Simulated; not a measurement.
Species: neutral copernicium. Configuration: [Rn] 5f14 6d9.75 7s2 7p0.25 (fractional occupations, a model configuration).

All-electron calculation, scalar-relativistic Kohn-Sham, HCTH/407, spin-polarised, spherical densities, finite nucleus; open shells are filled with parallel spins first (spin-orbit coupling, left out, can overturn this in heavy ions); Fermi nuclear charge, rms radius 6.07 fm (estimated from 0.836 A^(1/3) + 0.57 fm). Program: a radial shooting solver on a logarithmic mesh with Libxc functionals.

Energy parts (eV):
part                       energy
total                 -1277014.72
kinetic                1689146.41
electron-nucleus      -3402509.93
Hartree                 455502.32
exchange-correlation    -19153.52

Orbitals (lengths in bohr, moments of r in powers of bohr; r(max) is where P^2 peaks):
orbital  occ.  eigenvalue (eV)      <r^2>    r(max)
1s up       1        -192088.1  0.0001408  0.005274
1s down     1        -192088.1  0.0001408  0.005274
2s up       1        -39120.20   0.002045   0.03431
2s down     1        -39120.19   0.002045   0.03431
2p up       3        -29411.37   0.002130   0.03185
2p down     3        -29411.36   0.002130   0.03185
3s up       1        -10484.06    0.01332   0.09936
3s down     1        -10484.05    0.01332   0.09936
3p up       3        -7893.324    0.01600    0.1079
3p down     3        -7893.318    0.01600    0.1079
3d up       5        -6318.685    0.01367   0.08946
3d down     5        -6318.676    0.01367   0.08946
4s up       1        -2990.618    0.05945    0.2203
4s down     1        -2990.608    0.05945    0.2203
4p up       3        -2151.768    0.07535    0.2467
4p down     3        -2151.759    0.07535    0.2467
4d up       5        -1552.567    0.08126    0.2494
4d down     5        -1552.557    0.08126    0.2494
4f up       7        -995.8486    0.07339    0.2100
4f down     7        -995.8385    0.07339    0.2100
5s up       1        -772.6000     0.2291    0.4387
5s down     1        -772.5785     0.2291    0.4387
5p up       3        -493.1474     0.3081    0.5029
5p down     3        -493.1294     0.3081    0.5029
5d up       5        -274.9731     0.3955    0.5531
5d down     5        -274.9554     0.3955    0.5531
5f up       7         -75.3112     0.5808    0.6112
5f down     7         -75.2777     0.5805    0.6112
6s up       1        -137.8923     0.9538    0.8701
6s down     1        -137.8157     0.9532    0.8700
6p up       3         -63.0435      1.514     1.058
6p down     3         -62.9010      1.513     1.058
6d up       5          -9.4836      3.453     1.382
6d down  4.75          -9.2949      3.488     1.382
7s up       1         -10.1834      6.611     2.047
7s down     1         -10.0357      6.824     2.049
7p up    0.25          -1.2457      29.29     3.400
7p down     0          -1.4214      18.19     3.760

The highest occupied level is 7p up at -1.246 eV. The configuration is held as typed, so some empty levels lie below it. The spin density at the nucleus is 20.66 e/bohr^3 (1s -0.19, 2s -0.80, 3s 0.31, 4s 0.43, 5s 0.27, 6s -12.49, 7s 33.13).

Run time: the calculation behind this took 0.44 s (wall time) on one thread (processor not recorded).
